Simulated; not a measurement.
Reactions of `O[CH2][SnH2][OH]`.

Computed with an electronic-structure code on PBE0-D4/def2-TZVP structures; ΔE is electronic, products minus reactants. CCSD(T)/CBS is the MP2 limit (def2-TZVPP, def2-QZVPP) plus CCSD(T) − MP2 in def2-TZVPP, frozen cores. This one scheme is used for every species. Elements past krypton have def2 core potentials. For Sn outer-core shells are correlated without core-valence functions, which leaves a few kJ/mol of doubt a bond. One conformer a species, not always the lowest.

Problem. Order these by ΔE at CCSD(T)/CBS, lowest first. (An estimate is asked.)
A. `O[CH2][SnH2][OH]` + `NC=O` → `O=C[NH][SnH2][OH]` + CH₃OH
B. `O[CH2][SnH2][OH]` + `O[SiH2]S` → `OCO[SiH2]S` + `[OH][SnH3]`
C. `O[CH2][SnH2][OH]` + `N[SiH3]` → `[OH][SnH2][NH][SiH3]` + CH₃OH
D. `O[CH2][SnH2][OH]` + CH₃NH₂ → `CNCO` + `[OH][SnH3]`
E. `O[CH2][SnH2][OH]` + NH₃ → `[NH2][SnH2][OH]` + CH₃OH

Solution. A (-0.69 eV), C (-0.51 eV), E (-0.25 eV), D (+0.10 eV), B (+0.24 eV).

Largest T1 diagnostic: 0.016, for `O=C[NH][SnH2][OH]`.

Wall-clock times of runs on species here: CCSD(T)/def2-QZVPP single point (4 runs), 10 s to 1.9 min each. They ran on 2 to 4 threads of various AMD EPYC and Arm Neoverse processors (where recorded). Some shared hosts; development build.
